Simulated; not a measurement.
All-electron atom: Rn31+ in [Kr] 4d10 4f9.

All-electron calculation, scalar-relativistic Kohn-Sham, SCAN, spin-polarised, spherical densities, finite nucleus; open shells are filled with parallel spins first (spin-orbit coupling, left out, can overturn this in heavy ions); meta-GGA in the generalised Kohn-Sham scheme; Fermi nuclear charge, rms radius 5.6915 fm. Program: a radial shooting solver on a logarithmic mesh with Libxc functionals.

Energy parts (Ry):
total: -46150.6394
kinetic: 53010.9481
electron-nucleus: -111558.9809
Hartree: 13158.9615
exchange-correlation: -761.5679

Orbitals (lengths in bohr, moments of r in powers of bohr; r(max) is where P^2 peaks):
\begin{tabular}{lrrrrrr}
orbital & occ. & eigenvalue (Ry) & <1/r> & r(max) & <r^2> & <r^4> \\ \hline
1s down & 1 & -7327.958 & 109.2 & 0.009125 & 0.0003153 & 2.786e-07 \\
1s up & 1 & -7327.956 & 109.2 & 0.009125 & 0.0003153 & 2.786e-07 \\
2s up & 1 & -1398.633 & 25.73 & 0.05337 & 0.004747 & 0.00003929 \\
2s down & 1 & -1398.601 & 25.73 & 0.05337 & 0.004747 & 0.00003929 \\
2p up & 3 & -1197.573 & 22.19 & 0.04489 & 0.004116 & 0.00003374 \\
2p down & 3 & -1197.545 & 22.19 & 0.04489 & 0.004116 & 0.00003373 \\
3s up & 1 & -400.3002 & 9.547 & 0.1505 & 0.03031 & 0.001383 \\
3s down & 1 & -399.8272 & 9.559 & 0.1504 & 0.03025 & 0.001378 \\
3p up & 3 & -343.1052 & 8.531 & 0.1516 & 0.03176 & 0.001577 \\
3p down & 3 & -342.5829 & 8.543 & 0.1515 & 0.03169 & 0.001570 \\
3d up & 5 & -288.2832 & 7.963 & 0.1239 & 0.02636 & 0.001209 \\
3d down & 5 & -287.8444 & 7.973 & 0.1237 & 0.02628 & 0.001202 \\
4s up & 1 & -148.7253 & 4.247 & 0.3332 & 0.1360 & 0.02611 \\
4s down & 1 & -147.8797 & 4.236 & 0.3334 & 0.1364 & 0.02629 \\
4p up & 3 & -129.2413 & 3.834 & 0.3510 & 0.1530 & 0.03353 \\
4p down & 3 & -128.4395 & 3.822 & 0.3512 & 0.1536 & 0.03380 \\
4d up & 5 & -108.0458 & 3.515 & 0.3518 & 0.1618 & 0.03916 \\
4d down & 5 & -107.2295 & 3.503 & 0.3522 & 0.1627 & 0.03961 \\
4f up & 7 & -85.71943 & 3.230 & 0.3026 & 0.1509 & 0.03762 \\
4f down & 2 & -84.77865 & 3.220 & 0.3031 & 0.1523 & 0.03845 \\
\end{tabular}

The highest occupied level is 4f down at -1153.5 eV. The electron density at the nucleus is 4.087e+06 e/bohr^3 (large components only). Spin moment in Bohr magnetons: 5.

Empty levels of this run are not shown, since the potential may be unsettled where no density lies.

The run behind this took 0.22 s of wall time on one thread (processor not recorded).
